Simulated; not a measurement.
All-electron atom: neutral francium in [Rn] 7p1 (not the ground configuration).

Method: scalar-relativistic Kohn-Sham, BLYP, spin-polarised, spherical densities, finite nucleus; open shells are filled with parallel spins first (spin-orbit coupling, left out, can overturn this in heavy ions); Fermi nuclear charge, rms radius 5.6951 fm; computed with a radial shooting solver on a logarithmic mesh with Libxc functionals.

Energy parts (hartree):
total: -24249.4965
kinetic: 27894.5135
electron-nucleus: -60884.9790
Hartree: 9169.7930
exchange-correlation: -428.8241

Orbitals (lengths in bohr, moments of r in powers of bohr; r(90%) holds 90 % of the orbital's charge):
| orbital | occ. | eigenvalue (hartree) | r(90%) | <1/r> | <r> | <r^2> |
|---|---|---|---|---|---|---|
| 1s up | 1 | -3723.401 | 0.0273 | 111.3 | 0.01480 | 0.0003056 |
| 1s down | 1 | -3723.401 | 0.0273 | 111.3 | 0.01480 | 0.0003056 |
| 2s up | 1 | -681.2762 | 0.0970 | 26.21 | 0.06222 | 0.004600 |
| 2s down | 1 | -681.2761 | 0.0970 | 26.21 | 0.06222 | 0.004600 |
| 2p up | 3 | -576.2064 | 0.0934 | 22.50 | 0.05718 | 0.004005 |
| 2p down | 3 | -576.2064 | 0.0934 | 22.50 | 0.05718 | 0.004005 |
| 3s up | 1 | -168.0844 | 0.236 | 9.697 | 0.1605 | 0.02949 |
| 3s down | 1 | -168.0844 | 0.236 | 9.697 | 0.1605 | 0.02949 |
| 3p up | 3 | -138.4571 | 0.245 | 8.639 | 0.1635 | 0.03102 |
| 3p down | 3 | -138.4570 | 0.245 | 8.639 | 0.1635 | 0.03102 |
| 3d up | 5 | -110.4481 | 0.230 | 8.065 | 0.1484 | 0.02575 |
| 3d down | 5 | -110.4480 | 0.230 | 8.065 | 0.1484 | 0.02575 |
| 4s up | 1 | -40.68625 | 0.501 | 4.207 | 0.3503 | 0.1384 |
| 4s down | 1 | -40.68620 | 0.501 | 4.207 | 0.3503 | 0.1384 |
| 4p up | 3 | -30.98440 | 0.542 | 3.747 | 0.3751 | 0.1598 |
| 4p down | 3 | -30.98434 | 0.542 | 3.747 | 0.3751 | 0.1598 |
| 4d up | 5 | -20.45114 | 0.580 | 3.380 | 0.3914 | 0.1765 |
| 4d down | 5 | -20.45108 | 0.580 | 3.380 | 0.3914 | 0.1765 |
| 4f up | 7 | -9.01622 | 0.622 | 3.019 | 0.3972 | 0.1864 |
| 4f down | 7 | -9.01615 | 0.622 | 3.019 | 0.3972 | 0.1864 |
| 5s up | 1 | -8.18580 | 1.06 | 1.841 | 0.7498 | 0.6287 |
| 5s down | 1 | -8.18565 | 1.06 | 1.841 | 0.7498 | 0.6287 |
| 5p up | 3 | -5.31792 | 1.21 | 1.589 | 0.8475 | 0.8070 |
| 5p down | 3 | -5.31778 | 1.21 | 1.589 | 0.8475 | 0.8069 |
| 5d up | 5 | -2.16049 | 1.52 | 1.271 | 1.035 | 1.222 |
| 5d down | 5 | -2.16025 | 1.52 | 1.272 | 1.035 | 1.222 |
| 6s up | 1 | -1.09032 | 2.53 | 0.7387 | 1.760 | 3.474 |
| 6s down | 1 | -1.08958 | 2.53 | 0.7387 | 1.760 | 3.475 |
| 6p up | 3 | -0.49164 | 3.30 | 0.5682 | 2.251 | 5.754 |
| 6p down | 3 | -0.49097 | 3.31 | 0.5681 | 2.252 | 5.755 |
| 7p up | 1 | -0.04483 | 11.5 | 0.1549 | 7.854 | 69.70 |

The highest occupied level is 7p up at -1.220 eV. The density falls to 0.001 e/bohr^3 at r = 4.41 bohr. The electron density at the nucleus is 4.461e+06 e/bohr^3 (large components only). Spin moment in Bohr magnetons: 1. Summed over all electrons, <r^2> = 135.6 bohr^2, which gives a Langevin (diamagnetic) susceptibility term of -107 x 10^-6 cm^3/mol. The spin density at the nucleus is -0.04094 e/bohr^3 (1s -0.03578, 2s 0.01172, 3s 0.01316, 4s 0.00756, 5s 0.02354, 6s -0.06115).

Run on one thread of a shared host, so times are rough (Arm Neoverse N1): 0.43 s of CPU time, 0.43 s wall, 16 iterations on 2440 mesh points.
